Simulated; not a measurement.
Reactions of C8H18 (`CCCCC(C)CC`).

Program: an electronic-structure code. Geometries: PBE0-D4/def2-TZVP. ΔE: electronic, gas phase. CCSD(T)/CBS adds triple-zeta CCSD(T) − MP2 to the extrapolated MP2 energy (def2 sets, frozen cores). This one scheme is used for every species. DFT in def2-TZVPP. Elements past krypton have def2 core potentials. For Br, Sb, Se, Sn, Te outer-core shells are correlated without core-valence functions, which leaves a few kJ/mol of doubt a bond. Scalar relativity is left out up to krypton. One conformer a species, not always the lowest.

| reaction | CCSD(T)/CBS(def2) (kJ/mol) |
| --- | --- |
| `CCCCC(C)CC` + `CC[TeH]` → `CC[Te]C` + `CCCCCCC` | ? |
| `CCCCC(C)CC` + H₂O → `CCC(C)O` + `CCCC` | 34 |
| `CCCCC(C)CC` + `[AlH2][SeH]` → `C[Se][AlH2]` + `CCCCCCC` | 14 |
| `CCCCC(C)CC` + HBr → `CCBr` + `CCC(C)CC` | 10 |
| `CCCCC(C)CC` + `C=C` → `C=CCCCC` + `CCCC` | ? |
| `CCCCC(C)CC` + `O[Si]S` → `CS[Si]O` + `CCCCC(C)C` | -3 |
| `CCCCC(C)CC` + H₂O → `CCCCO` + `CCCC` | 51 |
| `CCCCC(C)CC` + `[OH][AlH2]` → `CC[O][AlH2]` + `CCCCCC` | 55 |
| `CCCCC(C)CC` + `C[O][SnH2][SeH]` → `C[O][SnH2][Se]C` + `CCCCC(C)C` | 4 |
| `CCCCC(C)CC` + `[SbH3]` → `CC[CH2][SbH2]` + `CCC(C)C` | ? |

(1) Fill in the missing values. (Estimate.)

Largest T1 diagnostic: 0.015, for `O[Si]S`.

Results:

(1) Computed: `CCCCC(C)CC` + `CC[TeH]` → `CC[Te]C` + `CCCCCCC`: -8.8 kJ/mol; `CCCCC(C)CC` + `C=C` → `C=CCCCC` + `CCCC`: -8.1 kJ/mol; `CCCCC(C)CC` + `[SbH3]` → `CC[CH2][SbH2]` + `CCC(C)C`: -20.6 kJ/mol.

Wall times of runs on species here (2 to 26 atoms): PBE0-D4/def2-TZVPP single point (26 runs), 0.2 to 21 s each on 2 to 6 threads, plus one NVIDIA H100 GPU for 8 of the runs; PBE0-D4/def2-TZVP vibrational analysis (16 runs), 0.8 s to 7.6 min each on 2 to 4 threads. They ran on various AMD EPYC, Arm Neoverse and Intel Xeon processors (where recorded). Some hosts and some GPUs were shared with other jobs. The program was a development build.
